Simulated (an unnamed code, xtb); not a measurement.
Two structures of CH3AlGeSi

Structure a: a singlet given by its coordinates. Structure b: a singlet given by its coordinates. Both are isolated molecules in the gas phase, relaxed with PBE0-D3(BJ)/def2-SVP.

a (Å):

```
atom    x (Å)    y (Å)    z (Å)
   C  -0.7414   0.7283  -1.8807
  Al  -1.4896  -0.9749  -1.4302
  Ge  -1.6107   0.0458   0.8611
  Si   0.2258   0.7467  -0.3886
   H  -1.8273  -2.2788  -2.2655
   H  -0.8288   1.4912  -2.6644
   H   1.5374   1.4571  -0.2344
```

Close contacts (Å): C1–Al2 1.91, C1–Si4 1.78, Al2–Ge3 2.51, Al2–Si4 2.64, Ge3–Si4 2.33, C1–H6 1.10, Al2–H5 1.58, Si4–H7 1.50.

b (Å):

```yaml
atoms:
  - { symbol: C, position_ang: [-2.4461, -0.3157, -1.2558] }
  - { symbol: Al, position_ang: [-0.9832, -0.6389, -2.3826] }
  - { symbol: Ge, position_ang: [-1.5043, 0.6590, 0.0193] }
  - { symbol: Si, position_ang: [0.6979, 0.5122, -1.1025] }
  - { symbol: H, position_ang: [-3.5160, -0.5391, -1.2091] }
  - { symbol: H, position_ang: [1.3019, 1.7809, -1.6217] }
  - { symbol: H, position_ang: [1.7808, -0.2609, -0.4145] }
```

Close contacts (Å): C1–Al2 1.87, C1–Ge3 1.86, Al2–Si4 2.41, Ge3–Si4 2.48, C1–H5 1.09, Si4–H6 1.50, Si4–H7 1.50.

Energies in hartree; the thermal terms are from PBE0-D3(BJ)/def2-SVP harmonic frequencies (ideal gas, rigid rotor, one conformer each, 298.15 K, 1 atm) and include the zero-point energy:

|  | a | b |
| --- | --- | --- |
| E, CCSD(T)/def2-SVP | −2645.844436 | −2645.856878 |
| E, MP2/def2-SVP | −2645.791716 | −2645.807709 |
| E, MP2/def2-TZVPP | −2646.371867 | −2646.387189 |
| zero-point energy | 0.030971 | 0.032264 |
| H(298 K) − E | 0.037913 | 0.039059 |
| G(298 K) − E | 0.000440 | 0.001966 |

Q: Correct the CCSD(T) difference for the basis set by the MP2 change, then work out ΔE, ΔE₀, ΔH and ΔG for a → b in kcal/mol (1 Eh = 627.51 kcal/mol) and the equilibrium ratio [b]/[a].

A: 1. Differences b − a: CCSD(T) −0.012442, MP2 in the small set −0.015993, MP2 in the large set −0.015322 Eh.
2. ΔE = −0.012442 + (−0.015322 − (−0.015993)) = −0.011771 Eh = −7.39 kcal/mol.
3. ΔE₀ = ΔE + ΔZPE = −0.011771 + (+0.001293) Eh = −6.58 kcal/mol.
4. ΔH = ΔE + (+0.001146) Eh = −6.67 kcal/mol.
5. ΔG = ΔE + (+0.001526) Eh = −6.43 kcal/mol, so ΔS = (ΔH − ΔG)/T = −3.3 J/(mol K).
6. kT = 0.9442 mEh, so K = [b]/[a] = exp(−ΔG/kT) = exp(+10.85) ≈ 5.2 × 10^4.

Structure b is favoured at this temperature. An error of 1 kcal/mol in ΔG would change K by a factor of 5.4. HF/def2-SVP gave ΔE the other sign. Large T1 diagnostics make the coupled-cluster value less sure. Mirror images and further conformers aren't counted.

Other levels gave ΔE = −5.3 (PBE0-D3(BJ)/def2-SVP); +3.0 (HF/def2-SVP); −10.0 (MP2/def2-SVP); −7.8 (CCSD(T)/def2-SVP) kcal/mol. The correlated steps freeze 20 core orbitals; the filled d shell of Ge is correlated, in a basis made for valence electrons. Programs: unnamed code.

Timing: 12 timed runs behind this (inputs of 7 atoms) took 0.55 s to 4.2 min of wall time each (median 23 s), on one thread of Intel Xeon at 2.5 GHz (Skylake/Cascade Lake). The hosts were shared, and the unnamed code was a development build.
